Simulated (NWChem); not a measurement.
|  | SMILES | formula | geometry optimised at |
|---|---|---|---|
| A | [Al]([OH])([NH2])[Cl] | AlNH3OCl | PBE0/def2-SVP |
| B | [Cl][Ga]([OH])[Cl] | GaHOCl2 | B3LYP/6-31G* (spherical d) |
| C | [NH2][In]([OH])[Cl] | InNH3OCl | PBE0/def2-SVP |
| D | [OH][Sn][SiH3] | SnSiH4O, singlet | PBE0/def2-SVP |

Question: Rank by lowest singlet excitation energy, lowest first, as NWChem gives it at PBE0/def2-SVPD, TDA; def2 core potentials past Kr. Flexible species stand in one conformer each, which need not be the lowest.

Answer: D (2.44 eV), C (4.71 eV), A (5.73 eV), B (6.06 eV)
